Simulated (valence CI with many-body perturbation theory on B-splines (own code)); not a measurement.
## Level structure of Bh LXVII

Computed by relativistic CI+MBPT: five valence electrons over a frozen Dirac-Fock core [Kr], radial functions for each j: 7 s, 7 p, 8 d, 6 f, 4 g, 1 h, with the one-electron correlation potential Σ1 (screened to all orders), the two-electron term Σ2, the three-electron term Σ3, Breit, model QED; selected single and double excitations, second order for the rest, scaled by the run's own slope (own B-spline code, finite nucleus).

The last digits are not significant, and no measured levels were compared; by estimate large intervals hold to a few tenths of a per cent, small ones and those within an open d or f shell to about a per cent. Excitations out of the core, of the other parity, are not computed and may begin above about 236 eV (a cautious bound); beyond it only levels of the ground parity were kept, without lifetimes.

Levels 1 to 36 of 36, with energies above the lowest level, (4d3/2^4 4d5/2) J=5/2. "Leading %" is the weight of the configuration and term that name the level; weights of strongly mixed levels are sums over their largest components and can fall short. In the jj column 3d3/2^4 stands for four electrons in 3d with j = 3/2.

```
No.  Configuration  Term     J  E (eV)  Leading %  Second component      g               Leading jj
  1            4d⁵    ²D   5/2    0.00         28       21 % 4d⁵ ⁴P  1.215     4d3/2^4 4d5/2 (99 %)
  2            4d⁵    ⁶S   5/2  115.65         28       25 % 4d⁵ ⁴P  1.310   4d3/2^3 4d5/2^2 (99 %)
  3            4d⁵    ⁴G   7/2  122.88         28       26 % 4d⁵ ²F  1.169  4d3/2^3 4d5/2^2 (100 %)
  4            4d⁵    ⁴D   3/2  124.19         37       25 % 4d⁵ ⁴P  1.101  4d3/2^3 4d5/2^2 (100 %)
  5            4d⁵    ²H  11/2  124.27         48       27 % 4d⁵ ⁴G  1.086  4d3/2^3 4d5/2^2 (100 %)
  6            4d⁵    ²G   9/2  127.80         38       23 % 4d⁵ ⁴F  1.124   4d3/2^3 4d5/2^2 (99 %)
  7            4d⁵    ²D   5/2  130.48         43       22 % 4d⁵ ²F  1.116   4d3/2^3 4d5/2^2 (99 %)
  8            4d⁵    ²F   7/2  132.95         40       39 % 4d⁵ ²G  1.050   4d3/2^3 4d5/2^2 (99 %)
  9            4d⁵    ²S   1/2  133.91         38       30 % 4d⁵ ⁴P  1.678   4d3/2^3 4d5/2^2 (99 %)
 10            4d⁵    ²D   3/2  145.77         68       15 % 4d⁵ ⁴F  0.812   4d3/2^3 4d5/2^2 (99 %)
 11            4d⁵    ⁶S   5/2  237.57         40       25 % 4d⁵ ⁴G  1.347   4d3/2^2 4d5/2^3 (99 %)
 12            4d⁵    ⁴D   7/2  243.75         52       43 % 4d⁵ ⁴G  1.207  4d3/2^2 4d5/2^3 (100 %)
 13            4d⁵    ⁴G  11/2  244.44         52       48 % 4d⁵ ²I  1.093  4d3/2^2 4d5/2^3 (100 %)
 14            4d⁵    ⁴G   9/2  245.49         66       34 % 4d⁵ ²G  1.140   4d3/2^2 4d5/2^3 (99 %)
 15            4d⁵    ²I  13/2  248.21        100                    1.066  4d3/2^2 4d5/2^3 (100 %)
 16            4d⁵    ⁴D   1/2  248.49         79       19 % 4d⁵ ²S  0.397   4d3/2^2 4d5/2^3 (99 %)
 17            4d⁵    ⁴P   3/2  249.71         54       36 % 4d⁵ ⁴F  1.153   4d3/2^2 4d5/2^3 (99 %)
 18            4d⁵    ²F   5/2  250.15         42       34 % 4d⁵ ⁴D  1.018   4d3/2^2 4d5/2^3 (99 %)
 19            4d⁵    ²H   9/2  254.04         52       47 % 4d⁵ ⁴F  1.099  4d3/2^2 4d5/2^3 (100 %)
 20            4d⁵    ²G   7/2  255.45         61       36 % 4d⁵ ²F  0.981  4d3/2^2 4d5/2^3 (100 %)
 21            4d⁵    ²D   3/2  256.40         80       19 % 4d⁵ ⁴D  0.866   4d3/2^2 4d5/2^3 (99 %)
 22            4d⁵    ⁴F   5/2  256.51         66       26 % 4d⁵ ²D  1.051   4d3/2^2 4d5/2^3 (99 %)
 23            4d⁵    ⁴P   1/2  260.74         52       45 % 4d⁵ ²P  1.729   4d3/2^2 4d5/2^3 (98 %)
 24            4d⁵    ²G   7/2  261.22         49       30 % 4d⁵ ²F  1.024   4d3/2^2 4d5/2^3 (99 %)
 25            4d⁵    ²G   9/2  266.84         82        9 % 4d⁵ ²H  1.101   4d3/2^2 4d5/2^3 (99 %)
 26            4d⁵    ²P   3/2  275.96         74       23 % 4d⁵ ²D  1.175   4d3/2^2 4d5/2^3 (99 %)
 27            4d⁵    ²D   5/2  279.36         83        9 % 4d⁵ ²F  1.173   4d3/2^2 4d5/2^3 (99 %)
 28            4d⁵    ⁴P   5/2  367.36         32       24 % 4d⁵ ²F  1.270     4d3/2 4d5/2^4 (99 %)
 29            4d⁵    ²F   7/2  373.89         28       25 % 4d⁵ ⁴F  1.176    4d3/2 4d5/2^4 (100 %)
 30            4d⁵    ²H  11/2  375.32         52       26 % 4d⁵ ²I  1.074    4d3/2 4d5/2^4 (100 %)
 31            4d⁵    ⁴D   3/2  375.47         34       25 % 4d⁵ ²D  1.039     4d3/2 4d5/2^4 (99 %)
 32            4d⁵    ²G   9/2  379.24         46       21 % 4d⁵ ⁴F  1.117     4d3/2 4d5/2^4 (99 %)
 33            4d⁵    ²D   5/2  382.14         52       23 % 4d⁵ ²F  1.108     4d3/2 4d5/2^4 (99 %)
 34            4d⁵    ²G   7/2  384.35         45       38 % 4d⁵ ²F  1.029     4d3/2 4d5/2^4 (99 %)
 35            4d⁵    ²S   1/2  387.34         40       34 % 4d⁵ ²P  1.489     4d3/2 4d5/2^4 (98 %)
 36            4d⁵    ²D   3/2  398.69         72       14 % 4d⁵ ²P  0.839     4d3/2 4d5/2^4 (99 %)
```

The ionisation energy to 4d⁴ ³P0 of the next ion comes out as 4665.9 eV (NIST: 4660 ± 40 eV (theoretical)). All 36 levels together are meant to be complete up to 236.24 eV.

The run behind this took 3.4 min of wall time on one thread of Intel Xeon at 2.3 GHz. The host was shared with other jobs, which can slow a run.
